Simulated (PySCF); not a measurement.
Calculation: M06-2X/def2-TZVP (PySCF).

```python
import json, numpy as np
from pyscf import gto, dft
from fastk import lowrank_exchange
atoms = """
B     -0.053043     0.004822     0.000845
F      1.257965    -0.128408     0.002248
H     -0.499690     1.107960    -0.000848
H     -0.711667    -0.986412    -0.002469
"""
def scf(charge, spin, dm0=None):
    mol = gto.M(atom=atoms, basis='def2-tzvp', ecp={}, charge=charge, spin=spin, verbose=4, max_memory=3780)
    mf = dft.KS(mol, xc='m062x').density_fit(auxbasis="def2-universal-jkfit")
    mf.grids.level = 4
    mf.conv_tol = 1e-8
    mf.max_cycle = 60
    mf.kernel(dm0)
    if not mf.converged:
        mf = mf.newton().run(mf.mo_coeff, mf.mo_occ).undo_soscf()
    return mf
mf = scf(0, 0)
lowrank_exchange(mf)  # same exchange matrices as the stock routine, built faster for response steps
e, occ = np.ravel(mf.mo_energy), np.ravel(mf.mo_occ)
ev = 27.211386245988
occupied, empty = np.sort(e[occ > 0]) * ev, np.sort(e[occ == 0]) * ev
print("highest occupied levels (eV):", np.round(occupied[-6:], 3))
print("lowest empty levels (eV):", np.round(empty[:6], 3))
res = dict(converged=bool(mf.converged), energy=mf.e_tot, dispersion=float(mf.get_dispersion()) if mf.do_disp() else 0.0, nlc=bool(mf.do_nlc()), nao=mf.mol.nao, cycles=mf.cycles,
           occupied=occupied[-8:].tolist(), empty=empty[:8].tolist(), dipole=mf.dip_moment().tolist(), s2=float(mf.spin_square()[0]),
           mulliken=mf.mulliken_pop(verbose=3)[1].tolist(), meta_lowdin=mf.mulliken_meta(verbose=3)[1].tolist())
mf.grids = dft.gen_grid.Grids(mf.mol).set(level=2).build()  # coarser grid for the response steps
for singlet, n in ((True, 6), (False, 3)):
    td = mf.TDA(); td.singlet = singlet; td.nstates = n; td.conv_tol = 1e-4; td.kernel(); td.analyze(verbose=3)
    res["singlets" if singlet else "triplets"] = dict(e=(td.e * ev).tolist(), converged=np.ravel(td.converged).tolist(), f=td.oscillator_strength().tolist() if singlet else None)
dm = mf.make_rdm1()
res["vertical"] = []
for charge, spin in [(1, 1)]:
    ion = scf(charge, spin, np.array([dm / 2, dm / 2]) if dm.ndim == 2 else dm.sum(0))
    res["vertical"].append(dict(charge=charge, spin=spin, energy=ion.e_tot, converged=bool(ion.converged), s2=float(ion.spin_square()[0]), homo=float(np.ravel(ion.mo_energy)[np.ravel(ion.mo_occ) > 0].max() * ev)))
json.dump(res, open("result.json", "w"))
```

Output (fastk is a local helper that only speeds up exchange builds; the second block of atomic charges is the meta-Löwdin one):

```
nuclear repulsion = 27.2016525831848
number of shells = 30
number of NR pGTOs = 108
number of NR cGTOs = 74
basis = def2-tzvp
ecp = {}

******** <class 'pyscf.df.df_jk.DFRKS'> ********
method = DFRKS
initial guess = minao
damping factor = 0
level_shift factor = 0
DIIS = <class 'pyscf.scf.diis.CDIIS'>
diis_start_cycle = 1
diis_space = 8
diis_damp = 0
SCF conv_tol = 1e-08
SCF conv_tol_grad = None
SCF max_cycles = 60
direct_scf = False
XC library pyscf.dft.libxc version 7.1.2
    S. Lehtola, C. Steigemann, M. J. T. Oliveira, and M. A. L. Marques,  SoftwareX 7, 1–5 (2018)
XC functionals = m062x
    Y. Zhao and D. G. Truhlar,  Theor. Chem. Acc. 120, 215 (2008)
    Y. Zhao and D. G. Truhlar,  Theor. Chem. Acc. 120, 215 (2008)
radial grids:
    Treutler-Ahlrichs [JCP 102, 346 (1995); DOI:10.1063/1.469408] (M4) radial grids

becke partition: Becke, JCP 88, 2547 (1988); DOI:10.1063/1.454033
grids dens level: 4
symmetrized grids: False
small_rho_cutoff = 0
Initial guess from minao.
tot grids = 88360
******** <class 'pyscf.df.df.DF'> ********
auxbasis = def2-universal-jkfit
init E= -125.902512401859
  HOMO = -0.359625861880186  LUMO = -0.0600945295704243  gap/eV = 8.15066
cycle= 1 E= -125.904418229501  delta_E= -0.00191  |g|= 0.39  |ddm|= 1.29
  HOMO = -0.37949597628694  LUMO = -0.0145711204784789  gap/eV = 9.93011
cycle= 2 E= -125.898534545466  delta_E= 0.00588  |g|= 0.49  |ddm|= 0.361
  HOMO = -0.399486136372033  LUMO = -0.0107530716774669  gap/eV = 10.57797
cycle= 3 E= -125.931936017906  delta_E= -0.0334  |g|= 0.0174  |ddm|= 0.18
  HOMO = -0.396874297711477  LUMO = -0.00679728861591755  gap/eV = 10.61454
cycle= 4 E= -125.932023981147  delta_E= -8.8e-05  |g|= 0.00577  |ddm|= 0.0206
  HOMO = -0.398232468997325  LUMO = -0.00800764546657007  gap/eV = 10.61856
cycle= 5 E= -125.932032688214  delta_E= -8.71e-06  |g|= 0.000717  |ddm|= 0.00632
  HOMO = -0.398104010438747  LUMO = -0.00785556534023257  gap/eV = 10.61920
cycle= 6 E= -125.93203288856  delta_E= -2e-07  |g|= 0.000132  |ddm|= 0.000821
  HOMO = -0.398136055633646  LUMO = -0.00787696099501645  gap/eV = 10.61949
cycle= 7 E= -125.932032896306  delta_E= -7.75e-09  |g|= 3.89e-05  |ddm|= 0.000189
  HOMO = -0.398134639549713  LUMO = -0.0078709691328207  gap/eV = 10.61962
Extra cycle  E= -125.932032896572  delta_E= -2.66e-10  |g|= 3.47e-05  |ddm|= 4.64e-05
converged SCF energy = -125.932032896572
highest occupied levels (eV): [-37.173 -18.035 -15.79  -15.19  -14.295 -10.834]
lowest empty levels (eV): [-0.214  2.013  2.434  3.111  4.613  4.619]
Dipole moment(X, Y, Z, Debye): -0.85955,  0.08793,  0.00195
 ** Mulliken atomic charges  **
charge of    0B =      0.24835
charge of    1F =     -0.25533
charge of    2H =      0.00352
charge of    3H =      0.00347
 ** Mulliken atomic charges  **
charge of    0B =      0.29718
charge of    1F =     -0.28639
charge of    2H =     -0.00538
charge of    3H =     -0.00542
tot grids = 33560

******** <class 'pyscf.tdscf.rks.TDA'> for <class 'pyscf.df.df_jk.DFRKS'> ********
nstates = 6 singlet
deg_eia_thresh = 1.000e-03
wfnsym = None
conv_tol = 0.0001
eigh lindep = 1e-12
eigh level_shift = 0
eigh max_cycle = 100

Excitation energies (eV)
[ 6.10328271  9.53396325 10.0607012  10.27266203 10.78753764 11.11998301]

** Singlet excitation energies and oscillator strengths **
Excited State   1:      6.10328 eV    203.14 nm  f=0.0000
Excited State   2:      9.53396 eV    130.04 nm  f=0.0176
Excited State   3:     10.06070 eV    123.24 nm  f=0.1170
Excited State   4:     10.27266 eV    120.69 nm  f=0.0375
Excited State   5:     10.78754 eV    114.93 nm  f=0.0000
Excited State   6:     11.11998 eV    111.50 nm  f=0.0196

******** <class 'pyscf.tdscf.rks.TDA'> for <class 'pyscf.df.df_jk.DFRKS'> ********
nstates = 3 triplet
deg_eia_thresh = 1.000e-03
wfnsym = None
conv_tol = 0.0001
eigh lindep = 1e-12
eigh level_shift = 0
eigh max_cycle = 100

Excitation energies (eV)
[5.5889696  8.60754833 9.32864309]

** Triplet excitation energies and oscillator strengths **
Excited State   1:      5.58897 eV    221.84 nm  f=0.0000
Excited State   2:      8.60755 eV    144.04 nm  f=0.0000
Excited State   3:      9.32864 eV    132.91 nm  f=0.0000

nuclear repulsion = 27.2016525831848
number of shells = 30
number of NR pGTOs = 108
number of NR cGTOs = 74
basis = def2-tzvp
ecp = {}

******** <class 'pyscf.df.df_jk.DFUKS'> ********
method = DFUKS
initial guess = minao
damping factor = 0
level_shift factor = 0
DIIS = <class 'pyscf.scf.diis.CDIIS'>
diis_start_cycle = 1
diis_space = 8
diis_damp = 0
SCF conv_tol = 1e-08
SCF conv_tol_grad = None
SCF max_cycles = 60
direct_scf = False
number electrons alpha = 8  beta = 7
XC library pyscf.dft.libxc version 7.1.2
    S. Lehtola, C. Steigemann, M. J. T. Oliveira, and M. A. L. Marques,  SoftwareX 7, 1–5 (2018)
XC functionals = m062x
    Y. Zhao and D. G. Truhlar,  Theor. Chem. Acc. 120, 215 (2008)
    Y. Zhao and D. G. Truhlar,  Theor. Chem. Acc. 120, 215 (2008)
radial grids:
    Treutler-Ahlrichs [JCP 102, 346 (1995); DOI:10.1063/1.469408] (M4) radial grids

becke partition: Becke, JCP 88, 2547 (1988); DOI:10.1063/1.454033
grids dens level: 4
symmetrized grids: False
small_rho_cutoff = 0
tot grids = 88360
******** <class 'pyscf.df.df.DF'> ********
auxbasis = def2-universal-jkfit
init E= -125.932032896572
  alpha nocc = 8  HOMO = -0.398135026791056  LUMO = -0.00787222919227304
  beta  nocc = 7  HOMO = -0.525350069628718  LUMO = -0.398135026791053

WARN: HOMO -0.398135026791056 >= LUMO -0.398135026791053

cycle= 1 E= -125.435964535409  delta_E= 0.496  |g|= 0.205  |ddm|= 0.422
  alpha nocc = 8  HOMO = -0.827126737992902  LUMO = -0.357259281236189
  beta  nocc = 7  HOMO = -0.89253369882442  LUMO = -0.595426458673924
  HOMO = -0.827126737993  LUMO = -0.595426458674  gap/eV = 6.30489
cycle= 2 E= -125.46261091621  delta_E= -0.0266  |g|= 0.0915  |ddm|= 0.253
  alpha nocc = 8  HOMO = -0.788433336205298  LUMO = -0.314616372751846
  beta  nocc = 7  HOMO = -0.846395083649249  LUMO = -0.547230784682622
  HOMO = -0.788433336205  LUMO = -0.547230784683  gap/eV = 6.56346
cycle= 3 E= -125.464989689107  delta_E= -0.00238  |g|= 0.0413  |ddm|= 0.0543
  alpha nocc = 8  HOMO = -0.785855287030909  LUMO = -0.308724904342618
  beta  nocc = 7  HOMO = -0.838291827115182  LUMO = -0.539241971218786
  HOMO = -0.785855287031  LUMO = -0.539241971219  gap/eV = 6.71069
cycle= 4 E= -125.465462223495  delta_E= -0.000473  |g|= 0.0199  |ddm|= 0.0233
  alpha nocc = 8  HOMO = -0.786364685498633  LUMO = -0.310454369040524
  beta  nocc = 7  HOMO = -0.838500445643771  LUMO = -0.536969643243257
  HOMO = -0.786364685499  LUMO = -0.536969643243  gap/eV = 6.78638
cycle= 5 E= -125.465669316065  delta_E= -0.000207  |g|= 0.00559  |ddm|= 0.013
  alpha nocc = 8  HOMO = -0.786951085063311  LUMO = -0.310836565272268
  beta  nocc = 7  HOMO = -0.838671704651154  LUMO = -0.536441640870791
  HOMO = -0.786951085063  LUMO = -0.536441640871  gap/eV = 6.81671
cycle= 6 E= -125.465707584682  delta_E= -3.83e-05  |g|= 0.00262  |ddm|= 0.00649
  alpha nocc = 8  HOMO = -0.78688243688234  LUMO = -0.310915138064193
  beta  nocc = 7  HOMO = -0.838653445913943  LUMO = -0.536268952296197
  HOMO = -0.786882436882  LUMO = -0.536268952296  gap/eV = 6.81954
cycle= 7 E= -125.465717793194  delta_E= -1.02e-05  |g|= 0.000672  |ddm|= 0.00398
  alpha nocc = 8  HOMO = -0.786713723796797  LUMO = -0.310862632606973
  beta  nocc = 7  HOMO = -0.838619485099988  LUMO = -0.536208238501526
  HOMO = -0.786713723797  LUMO = -0.536208238502  gap/eV = 6.81660
cycle= 8 E= -125.46571900872  delta_E= -1.22e-06  |g|= 0.000172  |ddm|= 0.00169
  alpha nocc = 8  HOMO = -0.786675871046832  LUMO = -0.310815308822491
  beta  nocc = 7  HOMO = -0.8385841493456  LUMO = -0.536192380463945
  HOMO = -0.786675871047  LUMO = -0.536192380464  gap/eV = 6.81600
cycle= 9 E= -125.465719051309  delta_E= -4.26e-08  |g|= 2.91e-05  |ddm|= 0.000329
  alpha nocc = 8  HOMO = -0.786676049914476  LUMO = -0.310810793304114
  beta  nocc = 7  HOMO = -0.838581591962202  LUMO = -0.536192789191674
  HOMO = -0.786676049914  LUMO = -0.536192789192  gap/eV = 6.81600
cycle= 10 E= -125.465719052529  delta_E= -1.22e-09  |g|= 6.58e-06  |ddm|= 4.93e-05
  alpha nocc = 8  HOMO = -0.786676447218351  LUMO = -0.310810912191581
  beta  nocc = 7  HOMO = -0.838582541901955  LUMO = -0.536193314585333
  HOMO = -0.786676447218  LUMO = -0.536193314585  gap/eV = 6.81599
Extra cycle  E= -125.4657190526  delta_E= -7.1e-11  |g|= 4.19e-06  |ddm|= 7.18e-06
converged SCF energy = -125.4657190526  <S^2> = 0.75860756  2S+1 = 2.0085891
```

Cost: very roughly 70 core-seconds.
